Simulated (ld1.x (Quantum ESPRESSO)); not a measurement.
# How hard is this Fm (Z = 100) ultrasoft potential?

* Element: Fm
* Generator: ld1.x (Quantum ESPRESSO) 7.5
* Type: ultrasoft
* Functional: Wu–Cohen
* Relativity: scalar-relativistic
* Frozen core: [Xe] 4f14 5d10
* Valence charge: 22
* Reference configuration: 5f12 6s2 6p6 6d0 7s2 7p0
* Partial waves: 6s (bound): rcut 2.10, rcutus 2.25 bohr; 7s (bound): rcut 2.10, rcutus 2.25 bohr; 6p (bound): rcut 2.10, rcutus 2.45 bohr; 7p (bound, empty): rcut 2.10, rcutus 2.45 bohr; 6d (bound, empty): rcut 3.25, rcutus 3.70 bohr; 6d channel at 5.35 Ry: rcut 3.25, rcutus 3.70 bohr; 5f (bound): rcut 1.25, rcutus 1.50 bohr; 5f channel at 0.6 Ry: rcut 1.25, rcutus 1.50 bohr
* Local potential: all-electron potential smoothed inside 3.45 bohr (lloc = -1)
* Core correction: none
* Augmentation charge: PSQ, inside the norm-conserving radii

The pseudo-atom Hamiltonian at the reference potential is diagonalised in spherical Bessel functions j_l(qr) that vanish at 20 bohr, with q² up to the cutoff. All-electron valence levels (Ry): 6s -4.4181, 7s -0.2993, 6p -1.8330, 7p -0.0565, 6d -0.0369, 5f -0.3655.

**Question.** How do the lowest levels (Ry) of each channel move with the cutoff, and are there ghosts?

**Answer.**

```csv
cutoff (Ry),s #1,s #2,s #3,p #1,p #2,p #3,d #1,f #1,f #2,Σ f·Δε (mRy)
8,-4.4039,-0.2440,0.0115,-1.8031,-0.0442,0.0640,-0.0367,0.1007,0.2165,5912.8
15,-4.4175,-0.2918,0.0050,-1.8325,-0.0535,0.0593,-0.0368,0.1006,0.2162,5613.2
25,-4.4181,-0.2991,0.0040,-1.8329,-0.0563,0.0579,-0.0368,0.1006,0.2153,5594.4
40,-4.4181,-0.2993,0.0040,-1.8330,-0.0563,0.0579,-0.0368,-0.1784,0.1008,2246.0
60,-4.4181,-0.2993,0.0040,-1.8330,-0.0563,0.0579,-0.0368,-0.3621,0.1008,41.0
90,-4.4181,-0.2993,0.0040,-1.8330,-0.0563,0.0579,-0.0368,-0.3649,0.1008,7.9
120,-4.4181,-0.2993,0.0040,-1.8330,-0.0563,0.0579,-0.0368,-0.3654,0.1008,2.0
180,-4.4181,-0.2993,0.0040,-1.8330,-0.0563,0.0579,-0.0368,-0.3655,0.1008,0.4
400,-4.4181,-0.2993,0.0040,-1.8330,-0.0563,0.0579,-0.0368,-0.3656,0.1008,0.0
```

Result: no extra level below or beside the all-electron valence levels (s, p, d, f tested); 10 mRy is reached at 90 Ry and 1 mRy at 140 Ry.

Test run stopped at test 1 of 7 (negative rho).

Timing: the calculation behind this took 1.3 s of wall time on one thread (processor not recorded).
